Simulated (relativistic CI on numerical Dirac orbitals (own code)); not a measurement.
# Electric-dipole transitions in Fl¹³⁺

Calculated at this level of theory: Dirac-Coulomb-Breit CI, orbitals from a KLI potential per configuration, model QED (radiative potential, 1s self-energy scaled to tabulated hydrogen-like ionisation energies up to Z = 110 and extrapolated), unscaled Slater integrals (own radial code, finite nucleus).

Configurations in the expansion (outside the closed core [Xe] 4f14 5d10): 5f14 6s2 6p6 6d, 5f14 6s2 6p6 7s, 5f14 6s2 6p6 6f, 5f14 6s2 6p5 6d2, 5f14 6s2 6p6 7p, 5f14 6s2 6p6 6g, 5f14 6s2 6p6 5g, 5f14 6s2 6p5 6d 6f, 5f14 6s2 6p6 7d, 5f14 6s2 6p6 8s, 5f14 6s 6p6 6d2, 5f13 6s2 6p6 6d2, 5f14 6s2 6p5 6d 7s, 5f13 6s2 6p6 6d 5g. Double excitations out of closed p, d and f shells are left out; levels of such configurations are missing from the list, as are those of other unlisted configurations, and high levels can miss mixing partners.

```
λ vac (nm)                           Lower                             Upper   A (s⁻¹)  E lower (cm⁻¹)  E upper (cm⁻¹)
    9.8992      5f14 6s2 6p6 6d 2D_5/2 [2]    5f14 6s2 6p5 6d2 2F°_7/2 [188]  1.81e+11           52975         1063155
    10.002      5f14 6s2 6p6 6d 2D_3/2 [1]    5f14 6s2 6p5 6d2 2D°_3/2 [143]  9.87e+11               0          999844
    10.015      5f14 6s2 6p6 6d 2D_3/2 [1]    5f14 6s2 6p5 6d2 2P°_1/2 [142]  4.57e+11               0          998525
    10.023      5f14 6s2 6p6 6d 2D_5/2 [2]    5f14 6s2 6p5 6d2 2P°_3/2 [180]  6.03e+11           52975         1050688
    10.075      5f14 6s2 6p6 6d 2D_5/2 [2]    5f14 6s2 6p5 6d2 2D°_5/2 [178]  8.15e+11           52975         1045519
    10.084      5f14 6s2 6p6 6d 2D_5/2 [2]    5f14 6s2 6p5 6d2 2F°_7/2 [175]  5.61e+11           52975         1044663
    10.445      5f14 6s2 6p6 6d 2D_3/2 [1]    5f14 6s2 6p5 6d2 4G°_5/2 [126]  2.24e+11               0          957375
    11.242      5f14 6s2 6p6 6d 2D_3/2 [1]     5f13 6s2 6p6 6d2 2F°_5/2 [91]  1.51e+11               0          889549
    11.281      5f14 6s2 6p6 6d 2D_5/2 [2]    5f13 6s2 6p6 6d2 2D°_5/2 [124]  1.94e+11           52975          939431
    11.299      5f14 6s2 6p6 6d 2D_5/2 [2]    5f13 6s2 6p6 6d2 2F°_7/2 [123]  2.45e+11           52975          938001
    11.358      5f14 6s2 6p6 6d 2D_3/2 [1]     5f13 6s2 6p6 6d2 2F°_5/2 [90]  2.62e+11               0          880411
    11.391      5f14 6s2 6p6 6d 2D_3/2 [1]     5f13 6s2 6p6 6d2 2D°_3/2 [89]  1.81e+11               0          877903
    13.731      5f14 6s2 6p6 6d 2D_5/2 [2]   5f14 6s2 6p5 6d 7s 2D°_5/2 [53]  1.17e+11           52975          781276
    13.988      5f14 6s2 6p6 6d 2D_3/2 [1]   5f14 6s2 6p5 6d 7s 2F°_5/2 [45]  1.99e+11               0          714898
    14.006      5f14 6s2 6p6 6d 2D_3/2 [1]   5f14 6s2 6p5 6d 7s 2D°_3/2 [44]  1.55e+11               0          713999
    14.019      5f14 6s2 6p6 6d 2D_5/2 [2]   5f14 6s2 6p5 6d 7s 4D°_7/2 [52]  6.85e+10           52975          766294
    14.118      5f14 6s2 6p6 6d 2D_5/2 [2]   5f14 6s2 6p5 6d 7s 2F°_7/2 [50]  1.21e+11           52975          761306
    14.164      5f14 6s2 6p6 6d 2D_3/2 [1]   5f14 6s2 6p5 6d 7s 2P°_1/2 [43]  2.28e+11               0          705997
    16.673      5f14 6s2 6p6 6d 2D_3/2 [1]     5f14 6s2 6p5 6d2 2F°_5/2 [32]  3.86e+11               0          599784
    16.935      5f14 6s2 6p6 7s 2S_1/2 [3]   5f14 6s2 6p5 6d 7s 2P°_3/2 [62]  4.14e+11          240360          830851
    16.940      5f14 6s2 6p6 7s 2S_1/2 [3]   5f14 6s2 6p5 6d 7s 2P°_1/2 [61]  4.09e+11          240360          830675
    16.985      5f14 6s2 6p6 6d 2D_3/2 [1]     5f14 6s2 6p5 6d2 2P°_1/2 [31]  2.02e+11               0          588768
    17.128    5f14 6s2 6p5 6d2 4D°_3/2 [5]   5f14 6s2 6p5 6d 6f 2D_5/2 [164]  9.60e+10          442664         1026509
    17.201    5f14 6s2 6p5 6d2 4F°_5/2 [7]   5f14 6s2 6p5 6d 6f 4G_7/2 [167]  2.42e+11          453691         1035054
    17.301    5f14 6s2 6p5 6d2 4G°_7/2 [8]   5f14 6s2 6p5 6d 6f 2G_9/2 [171]  2.41e+11          461054         1039057
    17.321      5f14 6s2 6p6 6d 2D_5/2 [2]     5f14 6s2 6p5 6d2 2P°_3/2 [35]  2.16e+11           52975          630323
    17.394   5f14 6s2 6p5 6d2 4D°_5/2 [10]   5f14 6s2 6p5 6d 6f 4F_7/2 [187]  9.85e+10          488067         1062962
    17.407   5f14 6s2 6p5 6d2 4G°_9/2 [12]  5f14 6s2 6p5 6d 6f 4G_11/2 [195]  7.95e+10          500166         1074653
    17.422    5f14 6s2 6p5 6d2 4G°_7/2 [8]   5f14 6s2 6p5 6d 6f 4G_7/2 [167]  6.98e+10          461054         1035054
    17.493    5f14 6s2 6p5 6d2 4D°_1/2 [6]   5f14 6s2 6p5 6d 6f 4F_3/2 [156]  2.36e+11          443054         1014722
    17.500    5f14 6s2 6p5 6d2 4D°_3/2 [5]   5f14 6s2 6p5 6d 6f 4F_5/2 [154]  1.12e+11          442664         1014084
    17.576    5f14 6s2 6p5 6d2 4G°_7/2 [8]   5f14 6s2 6p5 6d 6f 4G_9/2 [166]  1.01e+11          461054         1030017
    17.581   5f14 6s2 6p5 6d2 4G°_9/2 [12]  5f14 6s2 6p5 6d 6f 2H_11/2 [192]  1.77e+11          500166         1068972
    17.594   5f14 6s2 6p5 6d2 4D°_7/2 [11]   5f14 6s2 6p5 6d 6f 4F_9/2 [190]  1.25e+11          499063         1067447
    17.595   5f14 6s2 6p5 6d2 4P°_5/2 [14]   5f14 6s2 6p5 6d 6f 2G_7/2 [197]  1.24e+11          506515         1074858
    17.725      5f14 6s2 6p6 6d 2D_5/2 [2]     5f14 6s2 6p5 6d2 2F°_7/2 [34]  2.12e+11           52975          617145
    17.734   5f14 6s2 6p5 6d2 4D°_7/2 [11]   5f14 6s2 6p5 6d 6f 4F_7/2 [187]  1.12e+11          499063         1062962
    17.766    5f14 6s2 6p5 6d2 4P°_3/2 [9]   5f14 6s2 6p5 6d 6f 4P_5/2 [176]  1.13e+11          481799         1044666
    17.803  5f14 6s2 6p5 6d2 2H°_11/2 [15]  5f14 6s2 6p5 6d 6f 4H_13/2 [194]  1.09e+11          512411         1074113
    19.285   5f14 6s2 6p5 6d2 4D°_5/2 [10]   5f14 6s2 6p5 6d 6f 4D_7/2 [149]  1.15e+11          488067         1006611
    19.306   5f14 6s2 6p5 6d2 4G°_9/2 [12]  5f14 6s2 6p5 6d 6f 2H_11/2 [160]  8.81e+10          500166         1018140
    19.460   5f14 6s2 6p5 6d2 4D°_7/2 [11]   5f14 6s2 6p5 6d 6f 4G_9/2 [153]  8.22e+10          499063         1012929
    27.958     5f14 6s2 6p6 7p 2P°_1/2 [4]       5f14 6s2 6p6 7d 2D_3/2 [46]  6.52e+10          374001          731675
    34.018      5f14 6s2 6p6 7s 2S_1/2 [3]      5f14 6s2 6p6 7p 2P°_3/2 [22]  3.05e+10          240360          534323
    45.318    5f14 6s2 6p6 7p 2P°_3/2 [22]       5f14 6s2 6p6 7d 2D_5/2 [49]  3.08e+10          534323          754984
```

Terms are leading LS components. Brackets give the number of a level in order of energy, since labels repeat. The list gives strong lines, with weight on those to low levels, without lines whose two gauges differ by over a factor of 2.5, among the lowest 200 of 548 levels, so that lines to higher ones, which can be the strongest, are missing. Levels whose partners in the same complex of configurations lie outside the list can be far off, and so can their lines. Rates are taken at the computed energies, electric ones in the length gauge.

At this charge transitions that keep the count of f electrons are usually good to a few per cent. Terms inside the open d or f shell come out 10 to 20 % too wide with unscaled integrals. Levels and lines within the n = 5 or 6 shells can be off by up to 10 % or somewhat more, and those that change n by about 2 %, since core polarisation is missing. Levels that differ in their count of f electrons can be misplaced by several ten thousand cm⁻¹, since the correlation energy of f electrons is missing or only estimated; rates across such gaps can be off by orders of magnitude.

LS names give the leading component of a level, which can be under half, so a name can repeat, a term be missing and a line seem to break the LS rules.

Time and hardware: the run behind this took 3.1 s on one thread of Arm Neoverse N1. The host was shared with other jobs, which can slow a run.
